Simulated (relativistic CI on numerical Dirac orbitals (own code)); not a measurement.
**Inner-shell lines of Bi76+**

Computed by Dirac-Coulomb-Breit CI, orbitals from a KLI potential per configuration, model QED, valence Slater integrals scaled by 0.85 (own radial code, finite nucleus).

CI space: 1s²2s²2p³, 1s2s²2p⁴, 1s2s²2p³3p, 1s²2s2p⁴, 1s2s2p⁵, 1s2s2p⁴3p. Levels of other configurations are missing.

The table holds the strongest lines. The upper levels have an inner-shell vacancy. Auger decay, open to those above the ionisation limit, is not computed, and radiative decays to configurations outside the model are missing too. Absolute energies can be off by a few tenths of a per cent, and at this charge the scaling can make term splittings too narrow, so close lines can change order. LS names give the leading component, which can be well under half, for lower levels too. Brackets number the levels in order of energy.

```
   λ (Å)                  Upper                 Lower   A (s⁻¹)  gA (s⁻¹)
0.164484    1s2s2p⁵ ⁴P°5/2 [21]   1s²2s2p⁴ ²D5/2 [10]  1.28e+16  7.69e+16
0.164443    1s2s²2p⁴ ⁴P5/2 [14]  1s²2s²2p³ ²D°5/2 [3]  1.33e+16  7.96e+16
0.164408    1s2s2p⁵ ⁴P°5/2 [21]    1s²2s2p⁴ ⁴P3/2 [9]  1.51e+16  9.03e+16
0.164405    1s2s²2p⁴ ⁴P5/2 [14]  1s²2s²2p³ ⁴S°3/2 [2]  1.54e+16  9.24e+16
0.164375    1s2s²2p⁴ ²S1/2 [16]  1s²2s²2p³ ²P°1/2 [4]  2.91e+16  5.82e+16
0.164322    1s2s²2p⁴ ²D5/2 [17]  1s²2s²2p³ ²P°3/2 [8]  1.93e+16  1.16e+17
0.164317    1s2s2p⁵ ⁴P°3/2 [26]   1s²2s2p⁴ ⁴P1/2 [13]  1.91e+16  7.63e+16
0.164311    1s2s²2p⁴ ²P3/2 [15]  1s²2s²2p³ ²D°5/2 [3]  2.37e+16  9.50e+16
0.159345    1s2s²2p⁴ ⁴P5/2 [14]  1s²2s²2p³ ²P°3/2 [1]  8.44e+15  5.06e+16
0.159284    1s2s2p⁵ ⁴P°5/2 [21]    1s²2s2p⁴ ⁴P5/2 [5]  2.38e+16  1.43e+17
 0.15923    1s2s2p⁵ ²P°1/2 [23]    1s²2s2p⁴ ²P3/2 [6]  4.24e+16  8.47e+16
0.159221    1s2s²2p⁴ ²P3/2 [15]  1s²2s²2p³ ²P°3/2 [1]  4.93e+16  1.97e+17
0.159174    1s2s²2p⁴ ²P1/2 [19]  1s²2s²2p³ ²P°1/2 [4]  1.67e+16  3.34e+16
 0.15916    1s2s²2p⁴ ²S1/2 [16]  1s²2s²2p³ ²P°3/2 [1]  2.48e+16  4.97e+16
0.159123    1s2s²2p⁴ ²D5/2 [17]  1s²2s²2p³ ²D°5/2 [3]  2.35e+16  1.41e+17
0.159117    1s2s2p⁵ ²P°3/2 [22]    1s²2s2p⁴ ⁴P5/2 [5]  3.59e+16  1.43e+17
0.159104    1s2s²2p⁴ ⁴P3/2 [18]  1s²2s²2p³ ²D°5/2 [3]  1.95e+16  7.82e+16
0.159069    1s2s²2p⁴ ⁴P3/2 [18]  1s²2s²2p³ ⁴S°3/2 [2]  9.79e+15  3.92e+16
0.159068    1s2s2p⁵ ⁴P°3/2 [26]   1s²2s2p⁴ ²D5/2 [10]  3.74e+16  1.49e+17
0.159052    1s2s²2p⁴ ²D3/2 [20]  1s²2s²2p³ ²P°1/2 [4]  1.24e+16  4.97e+16
0.159051    1s2s2p⁵ ²P°3/2 [24]    1s²2s2p⁴ ²P3/2 [6]  2.37e+16  9.50e+16
0.159017    1s2s²2p⁴ ²P1/2 [19]  1s²2s²2p³ ⁴S°3/2 [2]  4.10e+16  8.19e+16
0.158968    1s2s2p⁵ ⁴P°1/2 [27]    1s²2s2p⁴ ⁴P3/2 [9]  4.26e+16  8.51e+16
0.158931    1s2s²2p⁴ ²D3/2 [20]  1s²2s²2p³ ²D°5/2 [3]  2.02e+16  8.07e+16
0.158895    1s2s²2p⁴ ²D3/2 [20]  1s²2s²2p³ ⁴S°3/2 [2]  1.69e+16  6.76e+16
0.158866    1s2s²2p⁴ ⁴P1/2 [25]  1s²2s²2p³ ²P°3/2 [8]  5.01e+16  1.00e+17
0.139237  1s2s2p⁴3p ⁴D°7/2 [51]    1s²2s2p⁴ ⁴P5/2 [5]  4.04e+15  3.24e+16
 0.13902  1s2s²2p³3p ²F7/2 [40]  1s²2s²2p³ ²D°5/2 [3]  4.18e+15  3.34e+16
0.138048  1s2s2p⁴3p ⁴P°5/2 [84]    1s²2s2p⁴ ⁴P5/2 [5]  6.88e+15  4.13e+16
0.138011  1s2s2p⁴3p ²D°5/2 [92]    1s²2s2p⁴ ²P3/2 [6]  4.76e+15  2.85e+16
0.137985  1s2s²2p³3p ⁴P5/2 [35]  1s²2s²2p³ ²P°3/2 [1]  4.99e+15  2.99e+16
0.137966  1s2s2p⁴3p ⁴D°7/2 [85]    1s²2s2p⁴ ⁴P5/2 [5]  3.43e+15  2.75e+16
0.137812  1s2s²2p³3p ²P3/2 [68]  1s²2s²2p³ ⁴S°3/2 [2]  7.01e+15  2.80e+16
0.137797  1s2s²2p³3p ⁴P5/2 [69]  1s²2s²2p³ ⁴S°3/2 [2]  6.78e+15  4.07e+16
0.137727  1s2s²2p³3p ²F7/2 [76]  1s²2s²2p³ ²D°5/2 [3]  5.72e+15  4.57e+16
```

The calculation behind this took 0.22 s (wall time) on one thread (processor not recorded).
